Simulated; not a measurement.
## Molecular dynamics of CH2BNO

Input:

```yaml
crystal:
  periodic: [false, false, false]
  atoms:
    - { symbol: B, position_ang: [0.505381, 0.524676, -0.546954] }
    - { symbol: "N", position_ang: [-0.700206, 0.787989, 0.35345] }
    - { symbol: C, position_ang: [-0.526885, -0.469552, 0.538994] }
    - { symbol: O, position_ang: [0.608169, -0.865367, -0.27376] }
    - { symbol: H, position_ang: [1.196602, 1.197288, -1.27059] }
    - { symbol: H, position_ang: [-1.040961, -1.239034, 1.15266] }
basis:
  gaussian: { orbitals: def2-SVP }
hamiltonian:
  xc: blyp
  dispersion: d4
md:
  timestep: 2.0
  n_steps: 120
  ensemble: nvt_langevin
  temperature: 300.0
  initial_velocities: maxwell_boltzmann
  seed: 385908
  friction: 0.02
```

Run as:

```bash
$ dft run input.yaml --threads 1 --pin off --max-ram 2048MiB --backend cpu --events-out ev --progress --plain --runs-dir out
```

It starts from a relaxed structure.

Output, in part (step lines, the closing report, with atoms numbered from 0):

```
md step     0: t =     0.00 fs  T =   250.0 K  F+E_penalty+E_count = -5276.89039483 eV  E_kin = 0.193890 eV  (27 SCF iters)
[... lines left out ...]
Total energy: -5276.71016699 eV, -193.9155219544 hartree
Atom 0 at     0.622303     0.714929     0.340054 Å, force     1.947692     0.774030    -0.061120 eV/Å
Atom 1 at    -0.807398     1.070683     0.257427 Å, force    -0.957348     2.817597     1.443388 eV/Å
Atom 2 at    -0.844717    -0.119614    -0.131182 Å, force    -0.906921    -1.747450    -1.364658 eV/Å
Atom 3 at     0.474817    -0.532441    -0.351101 Å, force     1.166993    -0.957487     0.111687 eV/Å
Atom 4 at     1.687660     1.242049     0.797621 Å, force    -1.178364    -0.673736    -0.299004 eV/Å
Atom 5 at    -1.679727    -0.803728    -0.381041 Å, force    -0.072052    -0.212954     0.169706 eV/Å
Dipole moment:    -0.030268    -0.209713    -0.013673 e Å
```

The steps, from the saved trajectory:

```csv
time (fs),T (K),potential energy less start (eV)
0.0,250,0.000
8.0,96,0.125
16.0,224,0.019
24.0,115,0.147
32.0,186,0.120
40.0,222,0.101
48.0,256,0.109
56.0,242,0.177
64.0,307,0.163
72.0,294,0.170
80.0,288,0.162
88.0,253,0.071
96.0,140,0.165
104.0,239,0.153
112.0,270,0.146
120.0,397,0.087
128.0,325,0.173
136.0,308,0.106
144.0,208,0.156
152.0,275,0.060
160.0,258,0.101
168.0,364,0.083
176.0,309,0.091
184.0,322,0.090
192.0,276,0.078
200.0,197,0.091
208.0,268,0.091
216.0,169,0.120
224.0,175,0.146
232.0,285,0.165
240.0,301,0.180
```

All steps were run. The mean temperature of the second half is 11 % below the set value. A step of 2 fs is long for free X–H stretches (periods near 10 fs) and can bias their spread and the temperature. A run of 0.24 ps of so small a system gives no equilibrium averages.

The same pairs are bonded in the first frame and the last. Pairs count as bonded within 1.25 times the sum of covalent radii (0.12 Å more for H–H).

Last frame:

```xyz
6
Properties=species:S:1:pos:R:3
B 0.622 0.715 0.340
N -0.807 1.071 0.257
C -0.845 -0.120 -0.131
O 0.475 -0.532 -0.351
H 1.688 1.242 0.798
H -1.680 -0.804 -0.381
```

Run time: 2.6 min on 1 CPU thread of a shared host.
